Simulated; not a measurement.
Q: These are the eigenvalues of the occupied orbitals of an atom or ion with whole-number occupations (eV). Method: non-relativistic Kohn-Sham, TPSS, spin-polarised, spherical densities, point nucleus; meta-GGA in the generalised Kohn-Sham scheme; computed with a radial shooting solver on a logarithmic mesh with Libxc functionals.

orbital  eigenvalue
1s down   -102786.0
1s up     -102786.0
2s up     -21422.06
2s down   -21403.38
2p up     -20887.54
2p down   -20874.03
3s up     -8291.603
3s down   -8274.718
3p up     -8054.364
3p down   -8035.141
3d up     -7641.507
3d down   -7615.441

Which element is it, and in what charge state? The configuration may be excited. Open shells, if any, are filled with parallel spins first.

A: Z = 91, protactinium, charge +66: Pa66+ in [Ar] 3d7. The list shows which subshells hold electrons but not how many an open one holds; the 1s level, -3777.3 hartree, gives Z - s = 86.9 by -(Z - s)^2/2, which with screening narrows Z to a few neighbours, and the depths of the outer levels then fix element, charge and occupations together.

Timing: the run behind this took 0.14 s of wall time on one thread (processor not recorded).
